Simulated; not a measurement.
Task: These are the eigenvalues of the occupied orbitals of an atom or ion with whole-number occupations (hartree). All-electron calculation, scalar-relativistic Kohn-Sham, PBE, spin-unpolarised, spherical densities, finite nucleus; Fermi nuclear charge, rms radius of each element as measured or else 0.836 A^(1/3) + 0.57 fm. Program: a radial shooting solver on a logarithmic mesh with Libxc functionals.

1s: -3426.234
2s: -619.1600
2p: -528.4962
3s: -151.0189
3p: -125.1925
3d: -99.59187
4s: -35.71708
4p: -27.22251
4d: -17.63164
4f: -7.12700
5s: -6.70468
5p: -4.23434
5d: -1.45874
6s: -0.69852
6p: -0.24440

Which element is it, and in what charge state? The configuration may be excited.

Result: Z = 84, polonium, charge 0: Po in [Xe] 4f13 5d10 6s2 6p5. The list shows which subshells hold electrons but not how many an open one holds; the 1s level, -3426.2 hartree, gives Z - s = 82.8 by -(Z - s)^2/2, which with screening and relativity narrows Z to a few neighbours, and the depths of the outer levels then fix element, charge and occupations together.

Timing: the run behind this took 0.12 s of wall time on one thread (processor not recorded).
